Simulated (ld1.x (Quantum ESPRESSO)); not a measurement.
Building the ultrasoft potential for protactinium (PBE, scalar-relativistic).

Pa (Z = 91), ultrasoft, made with ld1.x (Quantum ESPRESSO) 7.5 (PBE, scalar-relativistic). Core [Xe] 4f14, reference 5d10 5f2 6s2 6p6 6d1 7s2 7p0. Waves: 6s (bound): rcut 2.00, rcutus 2.55 bohr; 7s (bound): rcut 2.00, rcutus 2.55 bohr; 6p (bound): rcut 2.75, rcutus 3.55 bohr; 7p (bound, empty): rcut 2.75, rcutus 3.55 bohr; 5d (bound): rcut 1.35, rcutus 1.60 bohr; 6d (bound): rcut 1.35, rcutus 1.60 bohr; 5f (bound): rcut 1.10, rcutus 1.30 bohr; 5f channel at 4 Ry: rcut 1.10, rcutus 1.30 bohr. Local part: all-electron potential smoothed inside 1.75 bohr (lloc = -2). Core correction: Bessel-smoothed model core, default radius (core density twice the valence density). Augmentation charge: PSQ, inside the norm-conserving radii.

All-electron outer shells of the reference configuration (PBE, scalar-relativistic, ld1.x):

```
shell  level (eV)  outermost node (bohr)  outermost maximum (bohr)
   5s     -294.65                   0.38                      0.65
   5p     -196.92                   0.41                      0.71
   5d      -93.11                   0.43                      0.82
   6s      -45.67                   0.80                      1.39
   6p      -22.40                   0.91                      1.65
   7s       -4.16                   1.79                      3.54
   6d       -2.37                   1.10                      2.46
   5f       -2.35                   0.45                      1.11
   7p       -1.16                   2.27                      5.02
```

Q: Is the overlap operator S = 1 + Σ q|β⟩⟨β| positive definite (Bessel basis up to 400 Ry)?

A: No: its lowest eigenvalue is -0.240, in the p channel, so the generalised eigenproblem breaks down once the basis is large enough.

Its largest configuration-test error is -19 meV (5d10 5f2 6s2 6p6 6d1 7s0 7p0). Test run stopped at test 3 of 7 (negative rho).

The ghost test of this file was not conclusive. Its overlap operator is not positive definite in a basis up to 400 Ry (lowest eigenvalue p -0.24), so the file is unfit for use: the generalised eigenproblem breaks down once the basis is large enough, and its test numbers describe a broken file.

The run behind this needed 2.1 s (wall time) on one thread (processor not recorded).
